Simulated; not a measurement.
The numbers below are computed, except where a source is named.
All-electron atom: K2+ in [Ne] 3s2 3p5 (the NIST ground configuration). Level of theory: non-relativistic Kohn-Sham, PBEsol, spin-polarised, spherical densities, point nucleus; open shells are filled with parallel spins first (a radial shooting solver on a logarithmic mesh with Libxc functionals).

Normalised radial functions P(r) = r R(r), r in bohr:

```
   r/bohr * 2p down, o 3d up (the largest magnitude, 1.62, reaches the edge; | marks zero, & curves that meet)
 0.009233 o*
  0.01183 o*
  0.01528 o*
  0.01958 o *
   0.0251 o   *
  0.03216 o     *
  0.04154 o        *
  0.05324 o            *
  0.06822 o                 *
  0.08742 o                        *
   0.1129 |o                                *
   0.1447 |o                                         *
   0.1854 | o                                               *
   0.2376 |   o                                                  *
    0.307 |     o                                               *
   0.3934 |        o                                      *
   0.5041 |            o                      *
    0.646 |                o     *
   0.8278 |           *        o
    1.069 |    *                  o
     1.37 |*                      o
    1.756 *                      o
     2.25 *                  o
    2.907 *            o
    3.725 *       o
    4.773 *   o
    6.116 *o
```

2p down: eigenvalue -302.82 eV, 0 radial nodes, <r> = 0.351 bohr, 90 % of the charge inside 0.580 bohr. 3d up (empty): eigenvalue -15.830 eV, 0 radial nodes, <r> = 1.82 bohr, 90 % of the charge inside 3.02 bohr.

The run behind this took 0.17 s (wall time) on one thread (processor not recorded).
